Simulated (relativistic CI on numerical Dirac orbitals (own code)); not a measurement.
## Slater and spin-orbit integrals, Ra²⁰⁺

Computed by Dirac-Coulomb-Breit CI, orbitals from a KLI potential per configuration, model QED (radiative potential, 1s self-energy scaled to tabulated hydrogen-like ionisation energies), unscaled Slater integrals (own radial code, finite nucleus).

Slater integrals F^k, G^k are unscaled and averaged over j, outside the closed core [Kr] 4d10 4f14; ζ comes from projecting the Hamiltonian with its Breit term on Σ l·s of the shell.

- 5s²5p⁵5d: ζ(5p) = 250920, F^2(5p,5d) = 129530, G^1(5p,5d) = 160750, G^3(5p,5d) = 102640, ζ(5d) = 25694 cm⁻¹; <r>(5p) = 0.7582, <r^2>(5p) = 0.6424, <r>(5d) = 0.8436, <r^2>(5d) = 0.7982 (bohr units).
- 5s5p⁶5d: G^2(5s,5d) = 118080, ζ(5d) = 25675 cm⁻¹; <r>(5s) = 0.6957, <r^2>(5s) = 0.5392, <r>(5d) = 0.8433, <r^2>(5d) = 0.7977 (bohr units).
- 5s²5p⁵5f: ζ(5p) = 252040, F^2(5p,5f) = 112050, G^2(5p,5f) = 99329, G^4(5p,5f) = 68974, ζ(5f) = 3526.6 cm⁻¹; <r>(5p) = 0.7576, <r^2>(5p) = 0.6415, <r>(5f) = 0.9639, <r^2>(5f) = 1.052 (bohr units).

In this model ζ of a weakly bound d, f or g electron outside closed shells comes out too small, for d by up to a factor of two or three and at times with the wrong sign; that of an outer p electron is too small as well.

Averages of the first 10 configurations, taken without configuration mixing, which lowers the lowest level and can move excited configurations by several eV; other configurations of the list can lie among them:

| Configuration | Parity | States | Average energy above the lowest level (eV) |
| --- | --- | --- | --- |
| 5s²5p⁶ | even | 1 | 0.1 |
| 5s²5p⁵5d | odd | 60 | 109.1 |
| 5s5p⁶5d | even | 20 | 204.8 |
| 5s²5p⁵5f | even | 84 | 222.0 |
| 5s5p⁶5f | odd | 28 | 318.1 |
| 5s²5p⁵5g | odd | 108 | 312.0 |
| 5s²5p⁵6s | odd | 12 | 210.0 |
| 5s5p⁶5g | even | 36 | 408.4 |
| 5s²5p⁵6p | even | 36 | 247.6 |
| 5p⁶5d² | even | 45 | 412.6 |

The run behind this needed 1.2 s of wall time on one thread of Intel Xeon 6975P-C (Granite Rapids). The host was shared, so the time is rough.
